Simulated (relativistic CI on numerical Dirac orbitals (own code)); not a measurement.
# Ds72+: computed level list

Method of calculation: Dirac-Coulomb-Breit CI, KLI orbitals optimised for each configuration, model QED (radiative potential, 1s self-energy scaled to tabulated hydrogen-like ionisation energies), unscaled Slater integrals (own radial code, finite nucleus).

Configurations in the expansion (outside the closed core [Ar] 3d10): 4s2.4p6.4d2, 4s2.4p6.4d.4f, 4s2.4p5.4d3, 4s2.4p5.4d2.4f, 4s.4p6.4d3, 4s.4p6.4d2.4f, 4s2.4p6.4f.5s, 4s2.4p6.4d.5s, 4s2.4p6.4d.5p, 4s2.4p6.4f2, 4s2.4p5.4f3, 4s.4p6.4f3, 4s2.4p6.4f.5p, 4s2.4p5.4f2.5p, 4s.4p6.4f2.5p. Double excitations out of closed p, d and f shells are left out; levels of such configurations are missing from the list, as are those of other unlisted configurations, and high levels can miss mixing partners.

The lowest level is 4s2.4p6.4d2 3F_2, with 69 % of that term; Hund's rules for 4s2.4p6.4d2 give 3F with J = 2, in agreement.

```
No.  Configuration  Term  J  E (10³ cm⁻¹)    %  Landé g  Lifetime (s)
  1    4s2.4p6.4d2    3F  2           0.0   69    0.775              
  2    4s2.4p6.4d2    3P  0         134.3   64               7.38e-02
  3    4s2.4p6.4d2    3F  3        1173.1  100    1.070      3.54e-08
  4    4s2.4p6.4d2    3P  2        1229.5   50    1.159      7.75e-08
  5    4s2.4p6.4d2    3P  1        1253.4  100    1.489      5.66e-08
  6    4s2.4p6.4d2    1G  4        1253.6   77    1.044      2.27e-05
  7    4s2.4p6.4d2    3F  4        2391.5   77    1.180      2.75e-08
  8    4s2.4p6.4d2    1D  2        2440.1   48    1.193      2.68e-08
  9    4s2.4p5.4d3   3D°  2        2442.7   28    1.074      2.68e-11
 10    4s2.4p5.4d3   3P°  1        2489.0   24    1.035      1.51e-11
 11    4s2.4p5.4d3   3P°  0        2493.9   52               2.32e-08
 12    4s2.4p5.4d3   3F°  3        2510.2   26    1.055      5.38e-11
 13    4s2.4p6.4d2    1S  0        2575.1   64               2.26e-08
 14    4s2.4p5.4d3   5F°  3        3549.2   36    1.253      4.03e-11
 15    4s2.4p5.4d3   5S°  2        3587.7   23    1.444      4.17e-11
 16    4s2.4p5.4d3   5G°  4        3589.9   30    1.175      7.60e-11
 17    4s2.4p5.4d3   5D°  2        3627.3   37    1.138      1.52e-11
 18    4s2.4p5.4d3   5D°  1        3628.3   40    1.018      2.75e-11
 19    4s2.4p5.4d3   3G°  5        3642.3   34    1.126      3.65e-11
 20    4s2.4p5.4d3   5D°  0        3644.8   42               2.60e-11
 21    4s2.4p5.4d3   3H°  6        3645.7   42    1.095      6.55e-03
 22    4s2.4p5.4d3   3F°  4        3647.6   28    1.061      3.94e-11
 23    4s2.4p5.4d3   3G°  3        3648.9   43    1.034      3.02e-11
 24    4s2.4p5.4d3   3G°  4        3695.0   34    1.085      7.19e-11
 25    4s2.4p5.4d3   3D°  2        3704.7   33    1.200      3.19e-11
 26    4s2.4p5.4d3   3S°  1        3706.1   31    1.600      1.51e-11
 27    4s2.4p5.4d3   3G°  3        3720.6   27    1.118      1.91e-11
 28    4s2.4p5.4d3   1H°  5        3752.7   32    1.058      8.00e-11
 29    4s2.4p5.4d3   3G°  3        3776.2   38    0.854      1.30e-12
 30    4s2.4p5.4d3   3F°  4        3810.1   44    1.187      9.73e-11
 31    4s2.4p5.4d3   3F°  2        3821.3   27    0.966      1.32e-12
 32    4s2.4p5.4d3   3P°  2        3844.8   25    1.077      2.52e-12
 33    4s2.4p5.4d3   3D°  3        3902.8   47    1.223      5.06e-11
 34    4s2.4p5.4d3   3D°  1        3946.5   25    0.907      9.28e-13
 35    4s2.4p5.4d3   3D°  1        3970.0   42    0.757      2.09e-13
 36  4s2.4p6.4d.4f   3H°  4        3987.0   82    0.827      9.09e-11
 37  4s2.4p6.4d.4f   3F°  2        4198.4   34    0.817      1.59e-13
 38  4s2.4p6.4d.4f   3G°  3        4366.4   49    0.836      9.96e-14
 39  4s2.4p6.4d.4f   3G°  4        4407.2   38    1.069      2.47e-12
 40  4s2.4p6.4d.4f   3D°  1        4427.2   27    0.935      1.17e-13
 41  4s2.4p6.4d.4f   3F°  3        4447.5   41    1.149      1.45e-12
 42  4s2.4p6.4d.4f   3H°  5        4474.3   57    1.038      3.08e-12
 43  4s2.4p6.4d.4f   3P°  2        4496.4   47    1.324      2.59e-12
 44    4s2.4p5.4d3   5F°  4        4729.2   31    1.256      8.16e-11
 45    4s2.4p5.4d3   5G°  5        4768.3   48    1.220      2.88e-11
 46    4s2.4p5.4d3   3D°  2        4773.9   32    1.167      3.43e-11
 47    4s2.4p5.4d3   5G°  6        4796.3   47    1.174      3.58e-08
 48    4s2.4p5.4d3   3P°  1        4835.0   60    1.485      2.03e-11
 49    4s2.4p5.4d3   3I°  7        4837.8  100    1.130      9.68e-08
 50    4s2.4p5.4d3   3G°  4        4838.1   27    1.200      2.40e-11
 51    4s2.4p5.4d3   3G°  3        4840.7   24    1.135      7.79e-12
 52    4s2.4p5.4d3   3G°  5        4846.3   37    1.149      4.36e-11
 53    4s2.4p5.4d3   3D°  2        4860.1   30    1.377      3.02e-12
 54    4s2.4p5.4d3   3D°  3        4880.3   35    1.270      1.12e-11
 55    4s2.4p5.4d3   3F°  4        4903.0   31    1.144      5.59e-12
 56    4s2.4p5.4d3   3F°  3        4911.8   39    1.259      4.38e-12
 57    4s2.4p5.4d3   3H°  6        4916.4   69    1.105      8.96e-08
 58    4s2.4p5.4d3   3G°  5        4920.1   58    1.114      2.60e-12
 59    4s2.4p5.4d3   3D°  1        4920.4   55    0.804      3.00e-11
 60    4s2.4p5.4d3   3G°  4        4921.2   32    1.100      1.19e-12
 61    4s2.4p5.4d3   3P°  0        4933.5   76               6.60e-11
 62    4s2.4p5.4d3   3F°  2        4960.0   41    0.939      1.36e-11
 63    4s2.4p5.4d3   3F°  4        5000.7   37    1.114      4.06e-12
 64  4s2.4p6.4d.4f   3F°  3        5021.2   19    1.079      1.10e-12
 65    4s2.4p5.4d3   3D°  2        5033.6   25    1.016      1.03e-12
 66    4s2.4p5.4d3   1H°  5        5044.6   35    1.065      1.67e-12
 67    4s2.4p5.4d3   3F°  3        5062.7   37    1.082      3.84e-13
 68    4s2.4p5.4d3   3D°  1        5074.3   37    1.069      1.03e-11
 69    4s2.4p5.4d3   3D°  1        5088.8   29    1.035      9.99e-13
 70    4s2.4p5.4d3   3P°  0        5092.0   54               1.05e-12
```

Energies count from the lowest computed level; ° marks odd parity; lifetimes are radiative, by E1, M1, E2, M2, E3 decay to levels of this space only.

The mean weight of the leading LS term, summed over parents, in these 70 levels is 44 %, and that of the leading jj configuration (from the same eigenvectors) 92 %, so jj coupling describes them better and the LS labels are nominal.

At this charge energies of transitions that change n are usually good to better than 1 %, and those within a shell (Δn = 0) to a few per cent.

LS names give the leading component of a level, which can be under half, so a name can repeat, a term be missing and a line seem to break the LS rules.

The calculation behind this needed 3 s (wall time) on one thread of AMD EPYC 7R43 (Zen 3). The host was shared, so the time is rough.
